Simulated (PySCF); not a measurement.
Work out the structure from these simulated measurements.

Formula: C2H7InO.

| Quantity | Value |
| --- | --- |
| UV, first state | lowest singlet excitation: 5.37 eV (231 nm, f = 0.000) [TDDFT PBE0/def2-SVPD] |
| Valence photoelectron | vertical ionisation energy: 9.46 eV [ΔSCF PBE0/def2-SVPD] |
| 1H NMR | chemical shifts (computed TMS as zero) by class: 3.44 (1 H), 0.26 (6 H) ppm [GIAO KT2/pcSseg-1 (def2-TZVP on In)] |
| NMR, other nuclei | isotropic shieldings of nuclei other than C and H, by class: 190 (1 O) ppm [GIAO KT2/pcSseg-1 (def2-TZVP on In)] |
| Triplet | lowest triplet excitation (Tamm–Dancoff): 5.13 eV [TDA PBE0/def2-SVPD] |
| Dipole | 2.54 D [PBE0/def2-SVPD] |
| 13C NMR | chemical shifts (computed TMS as zero) by class: -2.0 (2 C) ppm [GIAO KT2/pcSseg-1 (def2-TZVP on In)] |
| Rotational structure | rotational constants A, B, C: 5.148, 3.806, 2.251 GHz [PBE0-D3(BJ)/def2-SVP] |
| UV, strongest line | among the 10 lowest singlet transitions: S5 at 6.17 eV (201 nm, f = 0.188) [TDDFT PBE0/def2-SVPD] |
| Polarisability | 67.1 au [PBE0/def2-SVPD] |

Electronic properties: PySCF, gas phase, density fitting. Levels stand in brackets. The structure is a single PBE0-D3(BJ)/def2-SVP conformer in the gas phase; no vibrational or solvent corrections. Atoms past krypton carry effective core potentials; spin–orbit coupling is left out. NMR values are class means; diastereotopic atoms form classes of their own.

Question: Give a SMILES that accounts for the data.

Answer: 2 carbons fall into 1 class: carbon bonded to In and 3 H (-2.0 ppm, 2 C, up to 3.7 ppm apart in this geometry). Hydrogen classes from least to most shielded: 1 H on an oxygen bonded to In and H (3.44 ppm), 6 H on 2 like atoms (carbon bonded to In and 3 H) (0.26 ppm). The other shieldings belong to: 190 ppm, oxygen bonded to In and H. By its constants the optimised geometry is an asymmetric top. Structure: `[CH3][In]([CH3])[OH]` (InMe2(OH)). Computed isomers that give other values at the same levels: `[H][In]([H])[O]CC` (13C chemical shifts (computed TMS as zero) by class: 71.7 (1 C), 28.8 (1 C) ppm). The assignments are read from this structure; whether some other isomer fits the data as well wasn't checked. NMR values of atoms bound to In lack the spin–orbit term that these neighbours bring.

Wall times with 11 atoms in the input: KT2/pcSseg-1 In:def2-TZVP NMR shielding (2 runs), 12 to 13 s each; PBE0-D3(BJ)/def2-SVP geometry optimisation, 22 s; TDDFT PBE0/def2-SVPD, 53 s. They ran on one thread (processor not recorded). Each time covers all that its run computed.
